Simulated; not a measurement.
Q: These are the eigenvalues of the occupied orbitals of an atom or ion with whole-number occupations (hartree). Method: scalar-relativistic Kohn-Sham, BLYP, spin-polarised, spherical densities, finite nucleus; Fermi nuclear charge, rms radius of each element as measured or else 0.836 A^(1/3) + 0.57 fm; computed with a radial shooting solver on a logarithmic mesh with Libxc functionals.

| orbital | eigenvalue |
|---|---|
| 1s up | -5240.376 |
| 1s down | -5240.373 |
| 2s up | -1114.979 |
| 2s down | -1114.851 |
| 2p up | -925.9475 |
| 2p down | -925.8346 |
| 3s up | -381.0492 |
| 3s down | -380.9801 |
| 3p up | -328.9074 |
| 3p down | -328.8302 |
| 3d up | -290.0399 |
| 3d down | -289.9267 |
| 4s up | -179.9472 |
| 4s down | -179.5997 |
| 4p up | -160.8246 |
| 4p down | -160.4799 |
| 4d up | -145.3590 |

Which element is it, and in what charge state? The configuration may be excited. Open shells, if any, are filled with parallel spins first.

A: Z = 99, einsteinium, charge +61: Es61+ in [Kr] 4d2. The list shows which subshells hold electrons but not how many an open one holds; the 1s level, -5240.4 hartree, gives Z - s = 102.4 by -(Z - s)^2/2, which with screening and relativity narrows Z to a few neighbours, and the depths of the outer levels then fix element, charge and occupations together.

Cost: the run behind this needed 0.26 s on one thread (processor not recorded).
